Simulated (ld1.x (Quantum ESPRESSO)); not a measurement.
Building the RRKJ potential for Sb (PBEsol, scalar-relativistic).

* Element: Sb
* Generator: ld1.x (Quantum ESPRESSO) 7.5
* Type: norm-conserving RRKJ (Kleinman–Bylander form)
* Functional: PBEsol
* Relativity: scalar-relativistic
* Frozen core: [Ar] 3d10
* Valence charge: 23
* Reference configuration: 4s2 4p6 4d10 5s1.75 5p3.25
* Partial waves: 4s (bound): rc 0.80 bohr; 4d (bound): rc 1.30 bohr; 4p (bound): rc 1.25 bohr
* Local potential: the p channel
* Core correction: none

Occupied shells without a wave of their own: 5p, 5s. They enter only through the test configuration that unscreens the potential.

All-electron outer shells of the reference configuration (PBEsol, scalar-relativistic, ld1.x):

```json
{"shell": "3p", "level (eV)": "-750.43", "outermost node (bohr)": "0.13", "outermost maximum (bohr)": "0.29"}
{"shell": "3d", "level (eV)": "-516.20", "outermost node (bohr)": "–", "outermost maximum (bohr)": "0.24"}
{"shell": "4s", "level (eV)": "-148.99", "outermost node (bohr)": "0.39", "outermost maximum (bohr)": "0.73"}
{"shell": "4p", "level (eV)": "-102.00", "outermost node (bohr)": "0.39", "outermost maximum (bohr)": "0.76"}
{"shell": "4d", "level (eV)": "-33.81", "outermost node (bohr)": "0.38", "outermost maximum (bohr)": "0.84"}
{"shell": "5s", "level (eV)": "-13.08", "outermost node (bohr)": "0.95", "outermost maximum (bohr)": "1.88"}
{"shell": "5p", "level (eV)": "-4.99", "outermost node (bohr)": "1.04", "outermost maximum (bohr)": "2.32"}
```

Task: Does this generation succeed?

Result: No. ld1.x (Quantum ESPRESSO) 7.5 stopped with "compute_phi: phi has nodes before r_c": the RRKJ expansion in Bessel functions gave a pseudo-wave with a node inside its radius. Before that it printed "This function has    1 nodes for 0 < r <    0.793".

Cost: the calculation behind this lasted 0.11 s of wall time on one thread (processor not recorded).
